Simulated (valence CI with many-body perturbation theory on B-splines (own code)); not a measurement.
Fm85+ in brief

Calculated by relativistic CI+MBPT: five valence electrons over a frozen Dirac-Fock core [Ne], a basis of 11 s, 11 p, 10 d, 8 f, 5 g, 2 h functions for each j, with the one-electron correlation potential Σ1 (screened to all orders), the two-electron term Σ2, the three-electron term Σ3, Breit, model QED; selected single and double excitations, second order for the rest, scaled by the run's own slope (own B-spline code, finite nucleus).

No measured spectrum was set against this ion. As an estimate, large intervals hold to a few tenths of a per cent, small ones and those within an open d or f shell to about a per cent. Among the levels kept, up to 3500 cm⁻¹ of a level comes from second order outside the variational space, and about a tenth of that is noise between levels of different J, which matters for small intervals.

Levels are named by their leading jj configuration (3d3/2^4 stands for four electrons in 3d with j = 3/2), which in mixed levels can hold well under half, so a name can repeat and another be missing.

Rates and lifetimes use the calculated energies. Strong lines usually hold to 10 to 20 %, long lifetimes can be off by a factor of two.

Problem. What is the ground level?

Solution. (3s^2 3p1/2^2 3p3/2) J=3/2, composition 49 % 3s²3p³ ²P° + 28 % 3s²3p³ ²D° + 23 % 3s²3p³ ⁴S°, g = 1.314.

Problem. Among levels below 321.49 Ry, which E1 lines absorb most strongly from the ground level?

Solution. to (3s^2 3p1/2 3p3/2 3d3/2) J=3/2 at 0.6187 nm, f = 0.643; to (3s^2 3p1/2 3p3/2 3d3/2) J=5/2 at 0.6277 nm, f = 0.440; to (3s^2 3p1/2 3p3/2 3d3/2) J=1/2 at 0.6208 nm, f = 0.215.

Problem. How well does LS coupling describe the low levels?

Solution. Among the lowest 20 levels the leading LS term, summed over configurations, holds 49 % on average. For single configurations the figures are 46 % in LS and 90 % in jj coupling. Terms mix most in the J = 7/2 level at 163.10 Ry, where the leading one holds 28 %.

Problem. What is the ionisation energy?

Solution. 12396 eV; NIST lists 12390 ± 220 eV (theoretical).

Problem. Name the longest-lived excited levels whose lifetime is computed, and their main decay.

Solution. (3s^2 3p1/2 3p3/2 3d5/2) J=9/2 at 165.56 Ry lives 585 ps, mostly by E2 to (3s^2 3p1/2^2 3d5/2) J=5/2; (3s^2 3p1/2 3p3/2 3d3/2) J=7/2 at 141.57 Ry lives 134 ps, mostly by E1 to (3s^2 3p1/2 3p3/2^2) J=5/2.

Time and hardware: the run behind this took 2.1 min of wall time on one thread of Intel Xeon Platinum 8488C (Sapphire Rapids). The host was shared with other jobs.
